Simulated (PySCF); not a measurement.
Species: C5H7FN (doublet state).
Geometry (GFN2-xTB, Å), atoms numbered from 1 in this order:
```xyz
14
C5H7FN angstrom
C      1.9048    0.1337    0.4935
C      1.0393    0.6109   -0.5950
C     -0.4465    0.5865   -0.2037
F     -1.1787    1.1902   -1.2032
C     -0.9437   -0.8523   -0.0173
C     -2.2355   -0.8924    0.6205
N     -3.2537   -0.9099    1.1382
H      2.7487   -0.4940    0.2923
H      1.7622    0.5011    1.4914
H      1.1847    0.0196   -1.5020
H      1.2695    1.6577   -0.8499
H     -0.6187    1.1790    0.7043
H     -0.2189   -1.3894    0.6019
H     -1.0141   -1.3412   -0.9931
```

The hyperfine couplings belong to this conformer and change with its torsions.

The species is `[CH2]C[C@@H](F)CC#N` [radical].

Level of theory: UKS B3LYP, pcH-1 on C F H N, non-relativistic, mean-field spin-orbit, GIAO (PySCF). One conformer (not necessarily the lowest) at the GFN2-xTB geometry, without solvent, vibrations or thermal averaging. The geometry wasn't refined by DFT: couplings that depend on bond lengths, twists or pyramidal angles can differ widely from those at the functional's own minimum. The SCF solution wasn't tested for stability.

(1) Give the principal g shifts and their parts.

(2) What effective moment and Curie constant follow for a powder?

(3) At 9.594 GHz, how far is the centre of the isotropic spectrum from where a free electron (g = 2.002319) resonates?

(4) Average each term over the three axes. Which is largest in size?

(5) In a frozen sample, at which fields do the three g values resonate at 9.5, 34, 94 and 263 GHz (hyperfine left aside), and which band first spreads them over more than twice a line width of 1.0 mT?

Answers

(1) 
| Δg (ppm) | 1 | 2 | 3 |
| --- | --- | --- | --- |
| relativistic mass correction | -138 | -138 | -138 |
| gauge correction | 10 | 40 | 25 |
| orbital Zeeman/spin–orbit | -9 | 570 | 848 |
| total | -138 | 472 | 735 |

So g = 2.00218, 2.00279, 2.00305 and g_iso = 2.00268; the tensor is rhombic: the two nearest values differ by 30 % of g3 − g1. Axes: g3 points within 12° of the C1–H9 bond.

(2) With the mean of g² = 4.0107 and S(S+1) = 0.75: μ_eff = √(⟨g²⟩S(S+1)) = 1.734 μB and χT = 0.12505·⟨g²⟩·S(S+1) = 0.376 cm³ K/mol (cgs; spin-Hamiltonian part alone).

(3) B = hν/(g μB) with μB/h = 13.99624 MHz/mT gives 342.34 mT for the free electron and 342.28 mT at g_iso, 0.06 mT lower.

(4) The orbital-Zeeman/spin–orbit term 470, the mass correction -138 and the gauge correction 25 ppm, for a total of 356 ppm. The orbital-Zeeman/spin–orbit term is the largest in size. The mass correction is the same along every axis, so the anisotropy comes from the other two: their spans along these axes are 30 (gauge) and 858 ppm (orbital Zeeman/spin–orbit).

(5) 
```
band    GHz  B(g3) mT  B(g2) mT  B(g1) mT  spread mT
   X    9.5    338.86    338.90    339.01       0.15
   Q   34.0   1212.76   1212.92   1213.29       0.53
   W   94.0   3352.92   3353.36   3354.38       1.46
   J  263.0   9381.05   9382.28   9385.14       4.09
```

The spread grows in proportion to the frequency. J band is the first where it exceeds 2.0 mT.

Largest spin populations (Mulliken): C1 (+1.07), C2 (-0.09) and H11 (+0.06). C1 is the only atom above +0.15. The positive populations add up to 1.18 and the negative ones to -0.18, together 2S = 1. The angles at C1 add up to 359.7°, so it is planar; its axial dipolar tensor and the negative couplings of its protons fit spin in a p orbital normal to that plane.

The HOMO–LUMO gaps are 6.97 eV among the α and 6.68 eV among the β orbitals.

Timing: the PySCF run behind this (14 atoms in its input) took 40 s on one thread of Arm Neoverse V2, with a peak memory of 0.9 GiB. The host was shared with other jobs.
